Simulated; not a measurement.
Exchange energies: the exact (Fock) value of the Kohn-Sham orbitals and density-functional approximations, in hartree. Species: Ra [Rn] 7s2; Mo [Kr] 4d5 5s1; Rb33+ [He] 2s2; Bh7+ [Rn] 5f14; He+ 1s1. All-electron calculation, non-relativistic Kohn-Sham, exchange-only LDA, spin-polarised, spherical densities, point nucleus. Program: a radial shooting solver on a logarithmic mesh with Libxc functionals. Every spin shell is full or empty, so the densities are truly spherical. Functionals are evaluated on that one density, not self-consistently.

| functional | Ra | Mo | Rb33+ | Bh7+ | He+ |
|---|---|---|---|---|---|
| exact | -401.127 | -119.645 | -29.6773 | -550.065 | -0.607309 |
| LDA | -386.37 | -113.48 | -26.000 | -531.71 | -0.52143 |
| B88 | -401.23 | -119.75 | -29.653 | -550.34 | -0.60310 |
| PW86 | -399.31 | -119.60 | -29.904 | -547.42 | -0.60652 |
| OPTX | -408.97 | -120.94 | -29.677 | -562.36 | -0.60447 |
| WC | -398.60 | -118.61 | -28.825 | -547.03 | -0.58378 |
| AM05 | -387.07 | -113.94 | -26.766 | -532.57 | -0.54095 |
| SOGGA | -394.02 | -116.81 | -28.124 | -541.25 | -0.56840 |
| B86b | -400.96 | -119.73 | -29.666 | -549.92 | -0.60157 |
| G96 | -402.87 | -120.11 | -29.671 | -552.71 | -0.60572 |
| revTPSS | -397.39 | -118.65 | -29.779 | -545.23 | -0.60780 |
| MS2 | -398.30 | -119.08 | -29.838 | -546.29 | -0.60812 |
| TASK | -393.93 | -116.90 | -28.644 | -541.25 | -0.60791 |

Run times: 5 timed runs behind this needed 0.05 to 0.26 s of wall time each (median 0.17 s), on one thread (processor not recorded).
